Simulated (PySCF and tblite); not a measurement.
The numbers below are computed, except where a source is named.
# Dynamics report: rotation

System: C₅HBrN₂O₂, numbered as in [N:1]#[C:2][C:3](=[O:4])/[C:5]([Br:6])=[C:7](\[OH:8])[C:9]#[N:10].

Motion: rotation about the C7–O8 bond (torsion C5–C7–O8–H from 0° to 180°, rising). Level: PBE0/pcSseg-1 + D3(BJ), IEF-PCM dimethylsulfoxide on GFN2-xTB stationary points, with GFN2-xTB thermal terms. Rate constants are transition-state-theory values, counting equivalent paths, without tunnelling. Run with tblite and PySCF.

| point | symmetry | E(GFN2) kcal/mol | E(DFT) kcal/mol | ZPE change kcal/mol | lowest mode cm⁻¹ | dipole D |
| --- | --- | --- | --- | --- | --- | --- |
| start | Cs | 0.0 | 0.0 | 0.00 | 44 | 1.74 |
| saddle | C1 | 13.5 | 11.2 | -0.92 | 548i | 2.83 |
| end | Cs | 7.4 | 6.0 | -0.10 | 31 | 4.68 |

```json
{
 "Electronic barrier": "11.2 kcal/mol",
 "Barrier with zero-point energy": "10.3 kcal/mol",
 "ΔH‡ (298 K)": "10.4 kcal/mol",
 "ΔS‡ (298 K, symmetry apart)": "1.4 cal/(mol K)",
 "Paths": "2 equivalent paths",
 "End point": "a different minimum",
 "Mean lifetime of the start against this motion at 298 K": "1.8 µs",
 "Cost": "110 s on 1 thread of Arm Neoverse V1 (shared host) (rough), peak memory 0.99 GiB, launched as `OMP_NUM_THREADS=1 python ens_run.py task.json out`"
}
```

```tsv
T/K	ΔG‡ kcal/mol	k s⁻¹	ΔG kcal/mol	k back s⁻¹
200	10.1	71	5.7	1.3×10⁸
250	10.1	1.6×10⁴	5.7	1.4×10⁹
298	10.0	5.6×10⁵	5.6	6.8×10⁹
350	10.0	8.6×10⁶	5.5	2.3×10¹⁰
400	9.9	6.2×10⁷	5.4	5.5×10¹⁰
```

ΔG and ΔG‡ leave out symmetry numbers and mirror images; rates count paths: 2 out, 2 back.

Spin–orbit effects of heavy atoms on shieldings are missing.
